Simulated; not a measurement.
Q: These are the eigenvalues of the occupied orbitals of an atom or ion with whole-number occupations (hartree). Method: Dirac Kohn-Sham, PBE, spin-unpolarised, spherical densities, point nucleus; computed with a radial shooting solver on a logarithmic mesh with Libxc functionals.

| orbital | eigenvalue |
|---|---|
| 1s1/2 | -4192.639 |
| 2s1/2 | -817.9201 |
| 2p1/2 | -790.0080 |
| 2p3/2 | -656.5989 |
| 3s1/2 | -239.9999 |
| 3p1/2 | -227.4121 |
| 3p3/2 | -196.5682 |
| 3d3/2 | -176.7277 |
| 3d5/2 | -170.4235 |
| 4s1/2 | -92.32579 |
| 4p1/2 | -86.66680 |
| 4p3/2 | -78.04226 |
| 4d3/2 | -69.07655 |
| 4d5/2 | -67.41143 |
| 4f5/2 | -55.91347 |
| 4f7/2 | -55.44557 |

Which element is it, and in what charge state? The configuration may be excited. Open shells, if any, fill j = l - 1/2 first.

A: Z = 91, protactinium, charge +36: Pa36+ in [Kr] 4d10 4f9. The list shows which subshells hold electrons but not how many an open one holds; the 1s level, -4192.6 hartree, gives Z - s = 91.6 by -(Z - s)^2/2, which with screening and relativity narrows Z to a few neighbours, and the depths of the outer levels then fix element, charge and occupations together.

Timing: the run behind this needed 0.18 s (wall time) on one thread (processor not recorded).
